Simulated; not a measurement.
Reactions of `C[CH](Cl)[SnH3]`.

Program: an electronic-structure code. Geometries: PBE0-D4/def2-TZVP. ΔE: electronic, gas phase. CBS: MP2 limit from def2 TZ/QZ plus the TZ coupled-cluster correction, frozen cores. This one scheme is used for every species, atoms too. Functionals use def2-TZVPP. B3LYP here is the variant with VWN-RPA as its local correlation; programs differ in this. Open shells (•) are unrestricted, without spin–orbit coupling. Spin–orbit coupling would lower the free atoms: a little for C, Cl; strongly for Sn. def2 core potentials past Kr. For I, Sn outer-core shells are correlated without core-valence functions, so the limit isn't a true one: a few kJ/mol of doubt a bond, and 10 to 20 or more in all where bonds break to atoms. One conformer a species, not always the lowest.

```json
{"reaction": "`C[CH](Cl)[SnH3]` + H₂O → `C[CH](O)[SnH3]` + HCl", "ωB97X-V (kJ/mol)": "29", "ωB97M-V (kJ/mol)": "31", "B3LYP-D4 (kJ/mol)": "31", "CCSD(T)/CBS(def2) (kJ/mol)": "39"}
{"reaction": "`C[CH](Cl)[SnH3]` + H₂ → `C[CH2][SnH3]` + HCl", "ωB97X-V (kJ/mol)": "-79", "ωB97M-V (kJ/mol)": "-80", "B3LYP-D4 (kJ/mol)": "-78", "CCSD(T)/CBS(def2) (kJ/mol)": "-78"}
{"reaction": "`C[CH](Cl)[SnH3]` + H₂ → `Cl[CH2][SnH3]` + CH₄", "ωB97X-V (kJ/mol)": "-64", "ωB97M-V (kJ/mol)": "-64", "B3LYP-D4 (kJ/mol)": "-65", "CCSD(T)/CBS(def2) (kJ/mol)": "-60"}
{"reaction": "`C[CH](Cl)[SnH3]` → 2 C• + Cl• + 7 H• + Sn•", "ωB97X-V (kJ/mol)": "3499", "ωB97M-V (kJ/mol)": "3487", "B3LYP-D4 (kJ/mol)": "3467", "CCSD(T)/CBS(def2) (kJ/mol)": "3497"}
{"reaction": "`C[CH](Cl)[SnH3]` + `BN` → `CC(Cl)BN` + `[SnH4]`", "ωB97X-V (kJ/mol)": "-33", "ωB97M-V (kJ/mol)": "-33", "B3LYP-D4 (kJ/mol)": "-31", "CCSD(T)/CBS(def2) (kJ/mol)": "-23"}
{"reaction": "`C[CH](Cl)[SnH3]` + HI → `CC(Cl)I` + `[SnH4]`", "ωB97X-V (kJ/mol)": "23", "ωB97M-V (kJ/mol)": "23", "B3LYP-D4 (kJ/mol)": "20", "CCSD(T)/CBS(def2) (kJ/mol)": "24"}
{"reaction": "`C[CH](Cl)[SnH3]` + HI → `CI` + `Cl[CH2][SnH3]`", "ωB97X-V (kJ/mol)": "11", "ωB97M-V (kJ/mol)": "11", "B3LYP-D4 (kJ/mol)": "8", "CCSD(T)/CBS(def2) (kJ/mol)": "8"}
{"reaction": "`C[CH](Cl)[SnH3]` → `Cl[CH2][SnH3]` + `[CH2]` (triplet)", "ωB97X-V (kJ/mol)": "450", "ωB97M-V (kJ/mol)": "443", "B3LYP-D4 (kJ/mol)": "433", "CCSD(T)/CBS(def2) (kJ/mol)": "443"}
{"reaction": "`C[CH](Cl)[SnH3]` + `NCF` → `FC[NH][SnH3]` + `CCCl`", "ωB97X-V (kJ/mol)": "-25", "ωB97M-V (kJ/mol)": "-22", "B3LYP-D4 (kJ/mol)": "-23", "CCSD(T)/CBS(def2) (kJ/mol)": "-21"}
{"reaction": "`C[CH](Cl)[SnH3]` + `FC[SiH2]I` → `FC[SiH2][SnH3]` + `CC(Cl)I`", "ωB97X-V (kJ/mol)": "81", "ωB97M-V (kJ/mol)": "83", "B3LYP-D4 (kJ/mol)": "75", "CCSD(T)/CBS(def2) (kJ/mol)": "80"}
```

Largest T1 diagnostic: 0.013, for `[SnH4]`.

Wall-clock times of runs on species here (2 to 12 atoms): PBE0-D4/def2-TZVPP single point (20 runs), 0.05 to 3.1 s each; B3LYP-D4/def2-TZVPP single point (20 runs), 0.1 to 4.9 s each; wB97X-V/def2-TZVPP single point (20 runs), 0.15 to 8.5 s each; wB97M-V/def2-TZVPP single point (20 runs), 0.15 to 12 s each; PBE0-D4/def2-TZVP vibrational analysis (15 runs), 0.15 s to 2.8 min each; CCSD(T)/def2-TZVPP single point (20 runs), 0.1 s to 3.2 min each. They ran on 2 to 4 threads of various AMD EPYC and Arm Neoverse processors (where recorded). Some hosts were shared with other jobs. The program was a development build.
